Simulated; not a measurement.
Reaction (ligand exchange at a Ge–N bond): `B[NH][GeH]([CH3])[F]` + `N=C=O` → `[CH3][GeH]([F])[N]=C=O` + `BN`

Calculated with an electronic-structure code (gas phase, PBE0-D4/def2-TZVP geometries, no zero-point term in ΔE). CCSD(T)/CBS adds triple-zeta CCSD(T) − MP2 to the extrapolated MP2 energy (def2 sets, frozen cores). This one scheme is used for every species. Functionals use def2-TZVPP. HSE06 is defined as in plane-wave codes. For Ge outer-core shells are correlated without core-valence functions, which leaves a few kJ/mol of doubt a bond. Scalar relativity is left out up to krypton. One conformer a species, not always the lowest.

CCSD(T)/CBS gives -39.2 kJ/mol.

Task: Another level gave -41.8 kJ/mol. Which?
A. LDA (SPW92)/def2-TZVPP
B. HSE06-D4/def2-TZVPP
C. BHLYP-D4/def2-TZVPP
D. HF/def2-TZVPP

Result: B. HSE06-D4 -41.8, HF/def2-TZVPP -53.9, LDA (SPW92) -36.3, BHLYP-D4 -46.1 kJ/mol.

Task: What do rigid-rotor, harmonic-oscillator terms from PBE0-D4/def2-TZVP frequencies (298.15 K, 1 bar) make of the CCSD(T)/CBS value? (Estimate.)

Result: Computed: ΔZPE = +4.7 kJ/mol, ΔH = -34.3 kJ/mol, ΔS = 9 J/(mol·K), ΔG = -37.1 kJ/mol. Modes under 50 cm⁻¹ make the entropy rough.

Largest T1 diagnostic among the species: 0.018.

Leaving LDA and LC-ωPBE aside and taking each functional with its dispersion term where it has one, the values, not all of them listed here, spread over 8.2 kJ/mol, from BHLYP-D4 to revPBE-D4. LDA lies +3.3 kJ/mol from PBE without D4. From BLYP to BHLYP (50 % exact exchange), in def2-TZVPP and without D4, ΔE moves by −5.8 kJ/mol.

CCSD(T)/CBS has its own doubt, a few kJ/mol and more with outer-core shells, so smaller differences from it don't rank the levels.

Wall-clock times of runs on species here (4 to 12 atoms): HSE06-D4/def2-TZVPP single point, 0.65 s on 2 threads; PBE0-D4/def2-TZVPP single point (4 runs), 0.65 to 4.1 s each on 2 to 4 threads; LC-wPBE/def2-TZVPP single point, 4 s on 4 threads; CCSD(T)/def2-TZVPP single point (4 runs), 2.1 s to 6.2 min each on 2 to 4 threads. They ran on Arm Neoverse V2 or virtual AMD Turin (where recorded). Some hosts were shared, and the program was a development build.
